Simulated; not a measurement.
Input (SVWN5/def2-TZVP):

Input:
```yaml
crystal:
  periodic: [false, false, false]
  atoms:
    - {symbol: Nb, position_ang: [0.17153668, -0.14984206, 0.18304385]}
    - {symbol: O, position_ang: [0.61028280, 0.54759419, -1.31895152]}
    - {symbol: O, position_ang: [-1.48940826, 0.22034638, 0.38085181]}
basis:
  gaussian:
    orbitals: def2-TZVP
hamiltonian:
  xc: {name: SVWN5}
magnetization: {spin_polarized: true, initial_magnetization: 1}
relax: {f_tol: 0.003, max_steps: 100}
```

Output:

```
Functional definition: SVWN5
integrals: 0.03 GiB planned
620 factors; their error is unknown
mean field: 0.28 GiB planned
mean field evaluation 1: about -5595.8015 eV, gradient 7.6e1 eV
mean field evaluation 2: about -5179.5624 eV, gradient 2.6e2 eV
mean field evaluation 4: about -5613.6240 eV, gradient 2.4e1 eV
mean field evaluation 8: about -5616.1656 eV, gradient 8.0e-1 eV
mean field evaluation 16: about -5616.1663 eV, gradient 9.4e-5 eV
mean field evaluation 32: about -5615.0228 eV, gradient 4.3e0 eV
mean field -5616.16626598 eV, -206.3903035004 hartree, gradient 1.1e-5 eV, S^2 0.756001; 3 other end points of the search recorded, 0 dependent functions left out
the calculation of the forces begins
reference -5616.16631416 eV, -206.3903052711 hartree; 15, 14 occupied and 87, 88 virtual orbitals, 620 factors
relax step   1: F+E_penalty+E_count = -5616.16626598 eV  Δ(F+E_penalty+E_count) = +0.000e0 eV  max|allowed force component| = 3.499e-1 eV/Å  Δτ_max = 0.0000 Å  (76 SCF iters, accepted)
these checks for a lower state are left out or cut short: starts, cluster_reference, orbital_swaps, neighbouring_geometries, increment
integrals: 0.03 GiB planned
620 factors; their error is unknown
mean field: 0.28 GiB planned
mean field -5616.17197596 eV, -206.3905133385 hartree, gradient 1.8e-5 eV, S^2 0.755823; 0 other end points of the search recorded, 0 dependent functions left out
the calculation of the forces begins
reference -5616.17202412 eV, -206.3905151084 hartree; 15, 14 occupied and 87, 88 virtual orbitals, 620 factors
relax step   2: F+E_penalty+E_count = -5616.17197596 eV  Δ(F+E_penalty+E_count) = -5.710e-3 eV  max|allowed force component| = 1.023e-1 eV/Å  Δτ_max = 0.0205 Å  (33 SCF iters, accepted)
these checks for a lower state are left out or cut short: starts, cluster_reference, orbital_swaps, neighbouring_geometries, increment
integrals: 0.03 GiB planned
620 factors; their error is unknown
mean field: 0.28 GiB planned
mean field -5616.17219346 eV, -206.3905213312 hartree, gradient 1.4e-5 eV, S^2 0.755751; 0 other end points of the search recorded, 0 dependent functions left out
the calculation of the forces begins
reference -5616.17224157 eV, -206.3905230994 hartree; 15, 14 occupied and 87, 88 virtual orbitals, 620 factors
relax step   3: F+E_penalty+E_count = -5616.17219346 eV  Δ(F+E_penalty+E_count) = -2.175e-4 eV  max|allowed force component| = 2.266e-2 eV/Å  Δτ_max = 0.0022 Å  (33 SCF iters, accepted)
these checks for a lower state are left out or cut short: starts, cluster_reference, orbital_swaps, neighbouring_geometries, increment
integrals: 0.03 GiB planned
620 factors; their error is unknown
mean field: 0.28 GiB planned
mean field -5616.17220601 eV, -206.3905217927 hartree, gradient 8.4e-6 eV, S^2 0.755764; 0 other end points of the search recorded, 0 dependent functions left out
the calculation of the forces begins
reference -5616.17225413 eV, -206.3905235612 hartree; 15, 14 occupied and 87, 88 virtual orbitals, 620 factors
relax step   4: F+E_penalty+E_count = -5616.17220601 eV  Δ(F+E_penalty+E_count) = -1.256e-5 eV  max|allowed force component| = 4.986e-5 eV/Å  Δτ_max = 0.0005 Å  (26 SCF iters, accepted)
integrals: 0.03 GiB planned
620 factors; their error is unknown
mean field: 0.28 GiB planned
mean field evaluation 64: about -5615.7311 eV, gradient 1.1e1 eV
mean field -5616.17220601 eV, -206.3905217927 hartree, gradient 8.2e-6 eV, S^2 0.755764; 4 other end points of the search recorded, 0 dependent functions left out
the calculation of the forces begins
reference -5616.17225413 eV, -206.3905235612 hartree; 15, 14 occupied and 87, 88 virtual orbitals, 620 factors
Total energy: -5616.17225413 eV, -206.3905235612 hartree
Atom 0 at     0.176833    -0.154468     0.188695 Å, force    -0.000001     0.000001    -0.000001 eV/Å
Atom 1 at     0.592014     0.547473    -1.309131 Å, force    -0.000049    -0.000008     0.000041 eV/Å
Atom 2 at    -1.476435     0.225094     0.365380 Å, force     0.000050     0.000007    -0.000039 eV/Å
Dipole moment:     0.568245    -0.496378     0.606364 e Å
```

The spin state was set by rule; other spins were not relaxed.
